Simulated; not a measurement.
`C/N=C1\N[SiH2]1` → 2 C• + 6 H• + 2 N• + Si•  (atomization)

Isolated molecules relaxed with PBE0-D4/def2-TZVP; ΔE leaves out vibrations. CCSD(T)/CBS is the MP2 limit (def2-TZVPP, def2-QZVPP) plus CCSD(T) − MP2 in def2-TZVPP, frozen cores. This one scheme is used for every species, atoms too. DFT in def2-TZVPP. B3LYP here is the variant with VWN-RPA as its local correlation; programs differ in this. No spin–orbit coupling; open shells (•) take unrestricted orbitals. Spin–orbit coupling would lower the free atoms: a little for C, Si.

```
             level  ΔE (eV)  difference from CCSD(T)/CBS
         r2SCAN-D4    41.99                         0.18
           PBE0-D4    42.23                         0.42
          B3LYP-D4    42.19                         0.38
           ωB97X-V    42.22                         0.41
           ωB97M-V    42.16                         0.35
              PBE0    42.04                         0.23
SCS-MP2/def2-TZVPP    41.23                        -0.58
SCS-MP2/def2-QZVPP    42.15                         0.34
     MP2/CBS(def2)    42.58                         0.77
    CCSD/CBS(def2)    40.99                        -0.82
       CCSD(T)/CBS    41.81                            0
```

Largest T1 diagnostic among the species: 0.014.

In def2-TZVPP, CCSD(T) changes the Hartree–Fock value by +12.23 eV (the triples alone add +0.83 eV) and MP2 changes it by +12.99 eV; breaking electron pairs costs correlation energy, which Hartree–Fock lacks. The D4 term adds +0.36 eV with B3LYP and +0.19 eV with PBE0; it sums over pairs of atoms, weighted by their polarisabilities, and B3LYP, whose exchange is more repulsive, gets the larger term. From PBE to PBE0 (25 % exact exchange), in def2-TZVPP and without D4, ΔE moves by −1.12 eV: exact exchange takes away binding that semilocal exchange gives to molecules.

For atomizations the MP2-based limit and the directly extrapolated one differ by several kJ/mol either way, and by 10 to 25 for some Ge, Se and Sn compounds, so smaller differences from it don't rank the levels.

Wall-clock times of runs on species here (11 atoms): PBE0-D4/def2-TZVPP single point, 2.6 s; B3LYP-D4/def2-TZVPP single point, 3.9 s; wB97X-V/def2-TZVPP single point, 6.5 s; wB97M-V/def2-TZVPP single point, 9.5 s; PBE0-D4/def2-TZVP relaxation, 60 s; CCSD(T)/def2-TZVPP single point, 2.1 min. They ran on 4 threads of Arm Neoverse V2. The hosts were shared, so the times are rough. The program was a development build.
